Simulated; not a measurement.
Geometry (Å), basis def2-TZVPD:
```xyz
4

B      0.61578     0.42488     0.03058
N     -0.49557    -0.32903    -0.02414
H      1.77140     0.01023     0.04351
H     -1.38128     0.16857    -0.02745
```

Output of a run of the program:

```
WARN dft: RAYON_NUM_THREADS=1 ignored (pool sized by the plan → 1); use --threads N
Functional definition: PBE-QIDH
integrals: 0.04 GiB planned
620 factors; integrals over basis functions are off by at most 1.0e-3 eV
mean field: 0.27 GiB planned
mean field evaluation 1: about -2191.2968 eV, gradient 8.1e0 eV
mean field evaluation 2: about -2191.2966 eV, gradient 8.1e0 eV
mean field evaluation 4: about -2191.9541 eV, gradient 1.8e0 eV
mean field evaluation 8: about -2191.9942 eV, gradient 2.3e-1 eV
mean field evaluation 16: about -2191.9977 eV, gradient 1.1e-3 eV
mean field -2191.99765929 eV, -80.5544281896 hartree, gradient 3.9e-6 eV, S^2 0.758732; 0 other end points of the search recorded, 0 dependent functions left out
2 core orbitals not correlated
reference -2191.99767819 eV, -80.5544288840 hartree; 6, 5 occupied and 84, 85 virtual orbitals, 620 factors
second order -9.73824699 eV of doubles, -0.00000000 eV of singles
Total energy: -2195.24376052 eV, -80.6737202094 hartree
```

**Question.** Write an input that produces this run.

**Answer.** One answer among several that fit: 
Input:
```yaml
crystal:
  periodic: [false, false, false]
  atoms:
    - {symbol: B, position_ang: [0.61577597, 0.42487701, 0.03058209]}
    - {symbol: N, position_ang: [-0.49557235, -0.32902578, -0.02413851]}
    - {symbol: H, position_ang: [1.77140185, 0.01022503, 0.04350638]}
    - {symbol: H, position_ang: [-1.38127524, 0.16857038, -0.02744730]}
basis:
  gaussian:
    orbitals: def2-TZVPD
hamiltonian:
  xc: {name: PBE-QIDH}
total_charge: -1
magnetization: {spin_polarized: true, initial_magnetization: 1}
correlation: {electrons: outside_noble_gas}
```
